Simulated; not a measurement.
Po LXVII, configuration [Ar]. All-electron calculation, Dirac Kohn-Sham, PBE, spin-unpolarised, spherical densities, point nucleus. Program: a radial shooting solver on a logarithmic mesh with Libxc functionals.

Unscreened Slater integrals over Kohn-Sham orbitals (eV). Large and small components are both included.

integral,value
"F0(3p3/2,3p3/2)",151.52
"F2(3p3/2,3p3/2)",75.026
"F0(3p3/2,3p1/2)",158.02
"G2(3p3/2,3p1/2)",74.670
"F0(3p3/2,3s1/2)",152.95
"G1(3p3/2,3s1/2)",98.464
"F0(3p3/2,2p3/2)",200.59
"F2(3p3/2,2p3/2)",53.156
"G0(3p3/2,2p3/2)",21.477
"G2(3p3/2,2p3/2)",23.558
"F0(3p1/2,3p1/2)",165.92
"F0(3p1/2,3s1/2)",159.69
"G1(3p1/2,3s1/2)",97.975
"F0(3p1/2,2p3/2)",216.10
"G2(3p1/2,2p3/2)",23.742
"F0(3s1/2,3s1/2)",154.81
"F0(3s1/2,2p3/2)",201.71
"G1(3s1/2,2p3/2)",20.827
"F0(2p3/2,2p3/2)",403.59
"F2(2p3/2,2p3/2)",191.95

Timing: the run behind this took 0.04 s of wall time on one thread (processor not recorded).
